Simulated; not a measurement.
# One elementary step

Start structure (CH5GaO2, singlet), relaxed at PBE0-D4/def2-TZVP:

```
atom    x (Å)    y (Å)    z (Å)
 Ga1   0.0076  -0.4783   0.1343
  O2   1.1227  -0.9038   1.4714
  O3  -0.8743  -1.9128  -0.4500
  H4  -0.6357  -2.7106   0.0279
  C5  -0.2714   1.2857  -0.6414
  H6   1.6266  -0.1701   1.8273
  H7  -0.9708   1.2202  -1.4747
  H8   0.6721   1.6999  -1.0012
  H9  -0.6769   1.9696   0.1066
```

The step: CH₅GaO₂ ([CH3][Ga]([OH])[OH]) → CH₃GaO ([CH3][Ga][O]) + H₂O (still joined by a long Ga–O bond); bonds formed: O2–H4; bonds broken: O3–H4; bonds weakened to dative contacts: Ga1–O2. Computed with an electronic-structure code (basis: def2-TZVPP and def2-QZVPP); correlated methods freeze the cores. Filled d shells of the heavier atoms are correlated. The def2 sets are not built for correlating such inner shells, so the correlated values are less sure here. Extrapolation: Hartree–Fock as exp(−7.88 √X), correlation as X^−2.97. Energies below are by CCSD(T) at an estimated basis limit (MP2 extrapolated from triple and quadruple zeta, plus CCSD(T) − MP2 in triple zeta).

**Question.** What are the electronic barrier and the energy of the step, from the start structure to the end structure? (To be estimated.)

**Answer.** By the calculation: Barrier 47.62 kcal/mol; step energy 45.92 kcal/mol (uphill); reverse barrier, their difference, 1.70 kcal/mol. Barrier and step energy count from the start structure, the reverse barrier from the end structure.

The saddle point: One imaginary mode of 461i cm⁻¹.
| pair | start (Å) | saddle (Å) | end (Å) |
| --- | --- | --- | --- |
| O2–H4 | 2.91 | 1.09 | 1.00 |
| Ga1–O2 | 1.79 | 2.11 | 2.24 |
| O3–H4 | 0.96 | 1.48 | 1.79 |

Zero-point energy (harmonic, PBE0-D4): ZPE is 39.64 kcal/mol at the start and 38.11 kcal/mol at the saddle, so the barrier goes from 47.62 to 46.09 kcal/mol.

T1 diagnostic: at most 0.019.

Labels in which every atom is bracketed show which atoms are joined, not bond orders.

For scale, one of the runs: CCSD(T)/def2-TZVPP, 211 basis functions (an equivalent command: `dft run in.yaml --threads 4`). Hardware: 4 CPU threads, shared host. Wall time 110 s; peak host memory 3.1 GiB.
